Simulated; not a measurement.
Results of a calculation; reference values are marked as such.
Species: Be2+. Configuration: [He] (the NIST ground configuration).

Level of theory: Dirac Kohn-Sham, BLYP, spin-unpolarised, spherical densities, point nucleus (a radial shooting solver on a logarithmic mesh with Libxc functionals).

Energy parts (Ry):
total: -27.30559
kinetic: 27.22672
electron-nucleus: -58.98465
Hartree: 9.06689
exchange-correlation: -4.61455

Orbitals (lengths in bohr, moments of r in powers of bohr; <r^-3> diverges for s and p1/2):
orbital  occ.  eigenvalue (Ry)  <1/r>  <r^-3>   <r^4>   <r^2>
1s1/2       2         -9.75369  3.687       -  0.1507  0.2371

The highest occupied level is 1s1/2 at -132.71 eV. The density falls to 0.001 e/bohr^3 at r = 1.48 bohr. For comparison, the ionisation energy in NIST's Atomic Spectra Database is 153.90 eV (theoretical). In exact Kohn-Sham theory the highest level is minus the ionisation energy, but local and semilocal functionals leave it too shallow, through self-interaction and a potential that decays too fast; potentials with the right tail come closer.

The calculation behind this took 0.02 s of wall time on one thread (processor not recorded).
